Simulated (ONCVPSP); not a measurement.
# Plane-wave convergence, ONCV potential for uranium

* Element: U (Z = 92)
* Generator: ONCVPSP 4.0.1
* Type: optimised norm-conserving Vanderbilt (ONCV)
* Functional: PBEsol
* Relativity: scalar-relativistic
* Frozen core: [Xe] 4f14 5d10 6s2
* Valence charge: 12
* Reference configuration: 5f4 6p6 7s2
* Partial waves: 7s: rc 3.40 bohr, ncon 3, nbas 7, qcut 1.7 1/bohr, 2 projectors, debl 3.9 Ha; 6p: rc 1.95 bohr, ncon 3, nbas 7, qcut 4.1 1/bohr, 3 projectors, debl 2.9 Ha; d scattering state at 0.42 Ha: rc 3.75 bohr, ncon 3, nbas 8, qcut 2.8 1/bohr, 1 projector; 5f: rc 2.10 bohr, ncon 4, nbas 8, qcut 7.7 1/bohr, 2 projectors, debl 2.7 Ha
* Local potential: polynomial inside 1.80 bohr (lpopt 5, dvloc0 3 Ha)
* Core correction: none

In the d channel the program set the typed energies aside and used -0.060 Ha.

Problem. For each optimised wave give the share of its norm inside rc, the residual kinetic energy above qcut (Ha) and the cutoffs (Ha) for errors of 10, 1, 0.1 and 0.01 mHa per electron.

Solution.

```csv
wave,norm inside rc,residual KE,10 mHa,1 mHa,0.1 mHa,0.01 mHa
7s,0.313,1.3e-03,0.8,1.8,9.1,15.6
s projector 2,0.159,7.2e-01,18.6,39.4,87.6,not reached
6p,0.614,2.1e-03,4.1,14.8,44.9,96.5
p projector 2,0.097,9.1e-03,8.3,18.9,49.8,59.9
p projector 3,0.106,8.1e-02,12.6,30.1,58.3,101.3
d projector 1,0.617,1.8e-04,2.4,3.4,4.8,19.2
5f,0.777,3.0e-05,21.4,24.9,27.7,60.4
f projector 2,0.243,4.2e-04,24.3,28.1,51.7,78.8
```

The occupied waves need 25 Ha and 45 Ha for 1 and 0.1 mHa. Note: no bound ghost flagged; GHOST(+) flagged for s at 5.8 eV, s at 116.6 eV, p at 342.3 eV. 4 of 4 tests not solved or not reliable.

The ONCVPSP run behind this took 5.6 s of wall time on one thread (processor not recorded).
